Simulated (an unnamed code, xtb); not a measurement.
One start, two levels: Si(Me)4 (intended: SMILES C[Si](C)(C)C), all coordinates scaled by 1.25.

```xyz
17

C      0.9196    -1.7856    -1.2886
Si     0.0037     0.0014     0.0008
C     -2.3770    -0.1637     0.0103
C      0.8073    -0.1356     2.2414
C      0.6517     2.0854    -0.9637
H      0.5756    -2.9943    -0.7751
H      2.2755    -1.7276    -1.3228
H      0.4783    -1.7464    -2.5717
H     -2.9397     0.8442     0.7252
H     -2.7886    -1.3341     0.5614
H     -2.8841    -0.1045    -1.2476
H      0.4405    -1.3041     2.8267
H      2.1623    -0.0628     2.2920
H      0.3173     0.8740     3.0055
H      2.0020     2.2221    -0.9903
H      0.2059     2.1975    -2.2411
H      0.1496     3.1337    -0.2626
```
Charge 0, spin multiplicity 1.

With GFN2-xTB in xtb 6.7.1 the first stationary point (minimum) lies 307.4 kcal/mol below the start; the intended bonds are there; point group Td.

Problem. What does B3LYP (VWN5)/def2-TZVP, restricted in the unnamed code give from the same start?

Solution. The same connectivity: the first stationary point (minimum) lies 314.3 kcal/mol below the start; the intended bonds are there; point group Td.
Bonds (Å): C1–Si2 1.885, C1–H6 1.093, C1–H7 1.093, C1–H8 1.093, Si2–C3 1.885, Si2–C4 1.885, Si2–C5 1.885, C3–H9 1.093, C3–H10 1.093, C3–H11 1.093, C4–H12 1.093, C4–H13 1.093, C4–H14 1.093, C5–H15 1.093 (the first ones only); angles (°): Si2–C1–H6 111.3, Si2–C1–H7 111.3, Si2–C1–H8 111.3, H6–C1–H7 107.6, H6–C1–H8 107.6, H7–C1–H8 107.6, C1–Si2–C3 109.5, C1–Si2–C4 109.5, C1–Si2–C5 109.5, C3–Si2–C4 109.5, C3–Si2–C5 109.5, C4–Si2–C5 109.5, Si2–C3–H9 111.3, Si2–C3–H10 111.3 (the first ones only).  Bonds are judged by distance (1.2 times the sum of covalent radii, 1.32 for bridging hydrogen, 1.5 where pieces are held stiffly; atoms across a flat four-ring of two O, N, S or halogen bridges, and doubly bridged s-block atoms, are not joined).
